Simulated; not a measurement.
**Nudged elastic band run: Cl₂F₃H₃OW**

Input file:

```yaml
crystal:
  periodic: [false, false, false]
  atoms:
    - { symbol: W, position_ang: [0.182185, -0.130073, -0.069959] }
    - { symbol: Cl, position_ang: [0.679605, 0.994567, 1.991268] }
    - { symbol: F, position_ang: [2.003291, 0.1309, -0.356607] }
    - { symbol: H, position_ang: [-0.802899, 1.203653, 0.145094] }
    - { symbol: F, position_ang: [-1.329849, -0.817501, 0.818879] }
    - { symbol: Cl, position_ang: [-0.066182, -2.106801, -1.335134] }
    - { symbol: F, position_ang: [-0.028102, 0.697065, -1.729984] }
    - { symbol: O, position_ang: [1.092472, -1.72063, 1.301383] }
    - { symbol: H, position_ang: [0.630625, -2.574555, 1.284367] }
    - { symbol: H, position_ang: [1.156352, -1.410625, 2.222193] }
basis:
  gaussian: { orbitals: def2-SVP }
hamiltonian:
  xc: b3lyp
  dispersion: d4
neb:
  order_check: false
  images: 5
  f_tol: 0.03
  max_iterations: 60
  final_atoms:
    - { symbol: W, position_ang: [0.09451672, -0.14562471, -0.507999] }
    - { symbol: Cl, position_ang: [1.5207316, -2.07162256, 3.26684364] }
    - { symbol: F, position_ang: [0.85800651, 1.44715379, -1.13526537] }
    - { symbol: H, position_ang: [-0.67994442, 1.11372876, 0.3461077] }
    - { symbol: F, position_ang: [-1.53025336, -0.18451714, -1.4191573] }
    - { symbol: Cl, position_ang: [-1.10593215, -1.58919882, 0.91901882] }
    - { symbol: F, position_ang: [0.81132215, -0.83693453, -2.11238529] }
    - { symbol: O, position_ang: [1.46526031, -0.42704813, 0.66582916] }
    - { symbol: H, position_ang: [1.7630139, -0.8848542, 1.4846799] }
    - { symbol: H, position_ang: [0.32077675, -2.15508247, 2.76382772] }
  initial_path:
    images:
      - { positions_ang: [[0.182185, -0.130073, -0.069959], [0.679605, 0.994567, 1.991268], [2.003291, 0.1309, -0.356607], [-0.802899, 1.203653, 0.145094], [-1.329849, -0.817501, 0.818879], [-0.066182, -2.106801, -1.335134], [-0.028102, 0.697065, -1.729984], [1.092472, -1.72063, 1.301383], [0.630625, -2.574555, 1.284367], [1.156352, -1.410625, 2.222193]] }
      - { positions_ang: [[0.10306645, -0.09006613, -0.03422521], [0.51883301, 0.65740934, 2.24937144], [1.93089297, 0.10293107, -0.28206846], [-0.571128, 1.37214344, 0.11219968], [-1.51871208, -0.56736667, 0.61507803], [-0.03823391, -2.20417014, -0.88192195], [-0.09394367, 0.46290167, -1.7549501], [1.23400015, -1.64843367, 1.06669764], [0.78654833, -2.5228937, 1.082464], [1.16617474, -1.29645521, 2.09885493]] }
      - { positions_ang: [[0.02394789, -0.05005927, 0.00150857], [0.35806101, 0.32025168, 2.50747488], [1.85849494, 0.07496214, -0.20752993], [-0.339357, 1.54063387, 0.07930537], [-1.70757515, -0.31723234, 0.41127707], [-0.01028581, -2.30153928, -0.42870991], [-0.15978534, 0.22873834, -1.77991619], [1.3755283, -1.57623734, 0.83201229], [0.94247167, -2.47123239, 0.880561], [1.17599749, -1.18228541, 1.97551685]] }
      - { positions_ang: [[-0.05517066, -0.0100524, 0.03724236], [0.19728902, -0.01690598, 2.76557832], [1.78609691, 0.0469932, -0.13299139], [-0.10758599, 1.70912431, 0.04641105], [-1.89643823, -0.06709801, 0.2074761], [0.01766228, -2.39890841, 0.02450214], [-0.22562701, -0.00542498, -1.80488229], [1.51705645, -1.50404102, 0.59732693], [1.098395, -2.41957109, 0.678658], [1.18582023, -1.06811562, 1.85217878]] }
      - { positions_ang: [[-0.00527487, -0.05524317, -0.14450476], [0.63843655, -0.70181151, 2.93266676], [1.47673344, 0.5137134, -0.46708272], [-0.29837214, 1.51065913, 0.14630993], [-1.77437661, -0.10623772, -0.33473503], [-0.3568692, -2.12900522, 0.32267437], [0.12002271, -0.28259483, -1.90738329], [1.49979107, -1.14504339, 0.62016101], [1.31993463, -1.90799879, 0.94733196], [0.8974724, -1.4304379, 2.15606176]] }
      - { positions_ang: [[0.04462093, -0.10043394, -0.32625188], [1.07958407, -1.38671703, 3.0997552], [1.16736997, 0.9804336, -0.80117404], [-0.48915828, 1.31219394, 0.24620882], [-1.65231498, -0.14537743, -0.87694616], [-0.73140067, -1.85910202, 0.62084659], [0.46567243, -0.55976468, -2.00988429], [1.48252569, -0.78604576, 0.64299509], [1.54147426, -1.39642649, 1.21600593], [0.60912458, -1.79276018, 2.45994474]] }
      - { positions_ang: [[0.09451672, -0.14562471, -0.507999], [1.5207316, -2.07162256, 3.26684364], [0.85800651, 1.44715379, -1.13526537], [-0.67994442, 1.11372876, 0.3461077], [-1.53025336, -0.18451714, -1.4191573], [-1.10593215, -1.58919882, 0.91901882], [0.81132215, -0.83693453, -2.11238529], [1.46526031, -0.42704813, 0.66582916], [1.7630139, -0.8848542, 1.4846799], [0.32077675, -2.15508247, 2.76382772]] }
```

Run as:

```bash
$ dft run input.yaml --threads 4 --pin off --max-ram 5120MiB --backend cpu --events-out ev --progress --plain --runs-dir out
```

Output, in part (warnings, iteration lines):

```
NEB end point (image 0): max|allowed force component| = 2.464e-2 eV/Å (the criterion of neb.relax_end_points is 1.000e-2)
WARN: NEB end point (image 6): max|allowed force component| = 3.554e-2 eV/Å (the criterion of neb.relax_end_points is 1.000e-2). That is over neb.f_tol: it is no minimum, so the barrier can be far off. Relax it first
NEB iter   1: max|band force component| = 3.152e1 eV/Å  barrier→ = 11.3972 eV  barrier← = 10.9984 eV  Δτ_max = 0.2000 Å  (273 SCF iters)
NEB iter   2: max|band force component| = 1.034e1 eV/Å  barrier→ = 7.2690 eV  barrier← = 6.8702 eV  Δτ_max = 0.2000 Å  (219 SCF iters)
NEB iter   3: max|band force component| = 6.553e0 eV/Å  barrier→ = 4.5254 eV  barrier← = 4.1266 eV  Δτ_max = 0.2000 Å  (215 SCF iters)
NEB iter   4: max|band force component| = 3.771e0 eV/Å  barrier→ = 3.0110 eV  barrier← = 2.6123 eV  Δτ_max = 0.2000 Å  (202 SCF iters)
NEB iter   5: max|band force component| = 2.170e0 eV/Å  barrier→ = 2.3945 eV  barrier← = 1.9957 eV  Δτ_max = 0.2000 Å  (198 SCF iters)
NEB iter   6: max|band force component| = 1.094e0 eV/Å  barrier→ = 1.9687 eV  barrier← = 1.5699 eV  Δτ_max = 0.1991 Å  (191 SCF iters)
NEB iter   7: max|band force component| = 1.116e0 eV/Å  barrier→ = 1.7935 eV  barrier← = 1.3947 eV  Δτ_max = 0.1004 Å  (191 SCF iters)
NEB iter   8: max|band force component| = 1.369e0 eV/Å  barrier→ = 1.6233 eV  barrier← = 1.2246 eV  Δτ_max = 0.0500 Å  (178 SCF iters)
NEB iter   9: max|band force component| = 1.442e0 eV/Å  barrier→ = 1.4935 eV  barrier← = 1.0948 eV  Δτ_max = 0.0502 Å  (179 SCF iters)
NEB iter  10: max|band force component| = 1.193e0 eV/Å  barrier→ = 1.3429 eV  barrier← = 0.9441 eV  Δτ_max = 0.0504 Å  (182 SCF iters)
NEB iter  11: max|band force component| = 6.839e-1 eV/Å  barrier→ = 1.2179 eV  barrier← = 0.8191 eV  Δτ_max = 0.1008 Å  (179 SCF iters)
NEB iter  12: max|band force component| = 7.638e-1 eV/Å  barrier→ = 1.1491 eV  barrier← = 0.7503 eV  Δτ_max = 0.0505 Å  (175 SCF iters)
NEB iter  13: max|band force component| = 3.342e-1 eV/Å  barrier→ = 1.0831 eV  barrier← = 0.6843 eV  CI = image 3  Δτ_max = 0.1002 Å  (180 SCF iters)
NEB iter  14: max|band force component| = 5.735e-1 eV/Å  barrier→ = 1.1207 eV  barrier← = 0.7220 eV  CI = image 3  Δτ_max = 0.1022 Å  (175 SCF iters)
NEB iter  15: max|band force component| = 6.637e-1 eV/Å  barrier→ = 1.2106 eV  barrier← = 0.8118 eV  CI = image 3  Δτ_max = 0.2000 Å  (175 SCF iters)
NEB iter  16: max|band force component| = 7.767e-1 eV/Å  barrier→ = 1.3784 eV  barrier← = 0.9796 eV  CI = image 3  Δτ_max = 0.2000 Å  (193 SCF iters)
NEB iter  17: max|band force component| = 1.074e0 eV/Å  barrier→ = 1.4515 eV  barrier← = 1.0527 eV  CI = image 3  Δτ_max = 0.1000 Å  (186 SCF iters)
NEB iter  18: max|band force component| = 6.560e-1 eV/Å  barrier→ = 1.3769 eV  barrier← = 0.9781 eV  CI = image 3  Δτ_max = 0.2000 Å  (180 SCF iters)
NEB iter  19: max|band force component| = 4.115e-1 eV/Å  barrier→ = 1.2688 eV  barrier← = 0.8700 eV  CI = image 3  Δτ_max = 0.2000 Å  (186 SCF iters)
NEB iter  20: max|band force component| = 3.069e-1 eV/Å  barrier→ = 1.2147 eV  barrier← = 0.8159 eV  CI = image 3  Δτ_max = 0.1965 Å  (182 SCF iters)
NEB iter  21: max|band force component| = 5.515e-1 eV/Å  barrier→ = 1.1840 eV  barrier← = 0.7853 eV  CI = image 3  Δτ_max = 0.0995 Å  (174 SCF iters)
NEB iter  22: max|band force component| = 4.278e-1 eV/Å  barrier→ = 1.1384 eV  barrier← = 0.7396 eV  CI = image 3  Δτ_max = 0.1010 Å  (179 SCF iters)
NEB iter  23: max|band force component| = 5.320e-1 eV/Å  barrier→ = 1.1555 eV  barrier← = 0.7568 eV  CI = image 3  Δτ_max = 0.0502 Å  (182 SCF iters)
NEB iter  24: max|band force component| = 4.303e-1 eV/Å  barrier→ = 1.1362 eV  barrier← = 0.7374 eV  CI = image 3  Δτ_max = 0.1010 Å  (181 SCF iters)
NEB iter  25: max|band force component| = 2.048e-1 eV/Å  barrier→ = 1.0947 eV  barrier← = 0.6959 eV  CI = image 3  Δτ_max = 0.2000 Å  (175 SCF iters)
NEB iter  26: max|band force component| = 2.433e-1 eV/Å  barrier→ = 1.0510 eV  barrier← = 0.6523 eV  CI = image 3  Δτ_max = 0.0999 Å  (182 SCF iters)
NEB iter  27: max|band force component| = 2.115e-1 eV/Å  barrier→ = 1.0323 eV  barrier← = 0.6336 eV  CI = image 3  Δτ_max = 0.1001 Å  (177 SCF iters)
NEB iter  28: max|band force component| = 1.823e-1 eV/Å  barrier→ = 1.0121 eV  barrier← = 0.6133 eV  CI = image 3  Δτ_max = 0.1009 Å  (177 SCF iters)
NEB iter  29: max|band force component| = 1.743e-1 eV/Å  barrier→ = 0.9985 eV  barrier← = 0.5997 eV  CI = image 3  Δτ_max = 0.1014 Å  (177 SCF iters)
NEB iter  30: max|band force component| = 2.345e-1 eV/Å  barrier→ = 0.9875 eV  barrier← = 0.5887 eV  CI = image 3  Δτ_max = 0.0500 Å  (172 SCF iters)
NEB iter  31: max|band force component| = 1.340e-1 eV/Å  barrier→ = 0.9788 eV  barrier← = 0.5800 eV  CI = image 3  Δτ_max = 0.1000 Å  (182 SCF iters)
NEB iter  32: max|band force component| = 2.917e-1 eV/Å  barrier→ = 0.9640 eV  barrier← = 0.5652 eV  CI = image 3  Δτ_max = 0.0506 Å  (181 SCF iters)
NEB iter  33: max|band force component| = 1.375e-1 eV/Å  barrier→ = 0.9586 eV  barrier← = 0.5599 eV  CI = image 3  Δτ_max = 0.0998 Å  (181 SCF iters)
NEB iter  34: max|band force component| = 2.220e-1 eV/Å  barrier→ = 0.9513 eV  barrier← = 0.5525 eV  CI = image 3  Δτ_max = 0.1007 Å  (172 SCF iters)
NEB iter  35: max|band force component| = 2.852e-1 eV/Å  barrier→ = 0.9431 eV  barrier← = 0.5444 eV  CI = image 3  Δτ_max = 0.1986 Å  (177 SCF iters)
NEB iter  36: max|band force component| = 2.729e-1 eV/Å  barrier→ = 0.9300 eV  barrier← = 0.5313 eV  CI = image 3  Δτ_max = 0.1998 Å  (184 SCF iters)
NEB iter  37: max|band force component| = 1.184e-1 eV/Å  barrier→ = 0.9300 eV  barrier← = 0.5312 eV  CI = image 3  Δτ_max = 0.1011 Å  (179 SCF iters)
NEB iter  38: max|band force component| = 1.756e-1 eV/Å  barrier→ = 0.9379 eV  barrier← = 0.5392 eV  CI = image 3  Δτ_max = 0.0503 Å  (171 SCF iters)
NEB iter  39: max|band force component| = 3.111e-1 eV/Å  barrier→ = 0.9405 eV  barrier← = 0.5418 eV  CI = image 3  Δτ_max = 0.0997 Å  (173 SCF iters)
NEB iter  40: max|band force component| = 5.776e-1 eV/Å  barrier→ = 0.9572 eV  barrier← = 0.5585 eV  CI = image 3  Δτ_max = 0.1432 Å  (182 SCF iters)
NEB iter  41: max|band force component| = 8.234e-1 eV/Å  barrier→ = 0.9299 eV  barrier← = 0.5311 eV  CI = image 3  Δτ_max = 0.1819 Å  (182 SCF iters)
NEB iter  42: max|band force component| = 4.648e-1 eV/Å  barrier→ = 0.9022 eV  barrier← = 0.5034 eV  CI = image 3  Δτ_max = 0.1925 Å  (180 SCF iters)
NEB iter  43: max|band force component| = 2.983e-1 eV/Å  barrier→ = 0.8709 eV  barrier← = 0.4721 eV  CI = image 3  Δτ_max = 0.2000 Å  (177 SCF iters)
NEB iter  44: max|band force component| = 7.182e-1 eV/Å  barrier→ = 1.0050 eV  barrier← = 0.6062 eV  CI = image 3  Δτ_max = 0.0987 Å  (185 SCF iters)
NEB iter  45: max|band force component| = 4.166e-1 eV/Å  barrier→ = 0.9869 eV  barrier← = 0.5881 eV  CI = image 3  Δτ_max = 0.0999 Å  (183 SCF iters)
NEB iter  46: max|band force component| = 9.732e-1 eV/Å  barrier→ = 0.9855 eV  barrier← = 0.5868 eV  CI = image 3  Δτ_max = 0.0506 Å  (174 SCF iters)
NEB iter  47: max|band force component| = 6.576e-1 eV/Å  barrier→ = 0.9349 eV  barrier← = 0.5361 eV  CI = image 3  Δτ_max = 0.0994 Å  (178 SCF iters)
NEB iter  48: max|band force component| = 1.856e-1 eV/Å  barrier→ = 0.9135 eV  barrier← = 0.5147 eV  CI = image 3  Δτ_max = 0.0905 Å  (186 SCF iters)
NEB iter  49: max|band force component| = 2.852e-1 eV/Å  barrier→ = 0.9292 eV  barrier← = 0.5304 eV  CI = image 3  Δτ_max = 0.1379 Å  (175 SCF iters)
NEB iter  50: max|band force component| = 8.187e-1 eV/Å  barrier→ = 0.9932 eV  barrier← = 0.5945 eV  CI = image 3  Δτ_max = 0.1902 Å  (171 SCF iters)
NEB iter  51: max|band force component| = 9.993e-1 eV/Å  barrier→ = 1.0055 eV  barrier← = 0.6068 eV  CI = image 3  Δτ_max = 0.1976 Å  (186 SCF iters)
NEB iter  52: max|band force component| = 1.187e0 eV/Å  barrier→ = 0.9739 eV  barrier← = 0.5751 eV  CI = image 3  Δτ_max = 0.1970 Å  (182 SCF iters)
NEB iter  53: max|band force component| = 1.165e0 eV/Å  barrier→ = 0.9300 eV  barrier← = 0.5312 eV  CI = image 3  Δτ_max = 0.1030 Å  (183 SCF iters)
NEB iter  54: max|band force component| = 9.871e-1 eV/Å  barrier→ = 0.8933 eV  barrier← = 0.4945 eV  CI = image 3  Δτ_max = 0.1958 Å  (179 SCF iters)
NEB iter  55: max|band force component| = 1.140e0 eV/Å  barrier→ = 0.9474 eV  barrier← = 0.5487 eV  CI = image 3  Δτ_max = 0.2000 Å  (178 SCF iters)
NEB iter  56: max|band force component| = 1.266e0 eV/Å  barrier→ = 0.9963 eV  barrier← = 0.5976 eV  CI = image 3  Δτ_max = 0.1472 Å  (183 SCF iters)
NEB iter  57: max|band force component| = 1.466e0 eV/Å  barrier→ = 1.0988 eV  barrier← = 0.7000 eV  CI = image 3  Δτ_max = 0.1018 Å  (171 SCF iters)
NEB iter  58: max|band force component| = 1.735e0 eV/Å  barrier→ = 1.2548 eV  barrier← = 0.8561 eV  CI = image 3  Δτ_max = 0.1188 Å  (181 SCF iters)
NEB iter  59: max|band force component| = 1.718e0 eV/Å  barrier→ = 1.3797 eV  barrier← = 0.9809 eV  CI = image 3  Δτ_max = 0.1992 Å  (182 SCF iters)
NEB iter  60: max|band force component| = 7.913e-1 eV/Å  barrier→ = 1.1434 eV  barrier← = 0.7446 eV  CI = image 3  Δτ_max = 0.2000 Å  (179 SCF iters)
Error: NEB band did not converge after 60 iterations: max|band force component| = 7.91e-1 eV/Å (threshold 3.0e-2); raise `neb.max_iterations` in a new run, which can start from the last band evaluated (`neb.initial_path`, with `crystal.atoms` and `neb.final_atoms` set to its first and last images), …
```

The run ended unconverged. The band didn't meet its force threshold, so its energies are provisional: the largest band force was still 0.79 eV/Å, and over the last iterations the top moved between 1.14 and 1.38 eV. Neighbouring images lie up to 2.6 Å apart, so the band is torn or far too coarse. The orbitals stay closed-shell, which can raise the energy where a bond breaks towards radicals; this wasn't checked here.

Final band (atoms are numbered from 1 in the order of the input):

| image | path coordinate (Å) | energy (kJ/mol) | W1–Cl2 (Å) | O8–H10 (Å) | Cl2–H10 (Å) |
| --- | --- | --- | --- | --- | --- |
| 0 | 0.00 | 0.0 | 2.40 | 0.97 | 2.46 |
| 1 | 2.37 | 43.3 | 2.34 | 0.97 | 2.72 |
| 2 | 4.74 | 8.6 | 2.38 | 0.97 | 3.05 |
| 3 | 7.11 | 110.3 | 2.74 | 1.32 | 1.51 |
| 4 | 9.70 | 59.1 | 4.02 | 2.80 | 1.29 |
| 5 | 12.29 | 49.6 | 4.54 | 3.21 | 1.29 |
| 6 | 14.87 | 38.5 | 4.47 | 2.95 | 1.30 |

Run time: 18 min on 4 threads of Arm Neoverse V1, with other jobs on the host, peak memory 0.48 GiB.
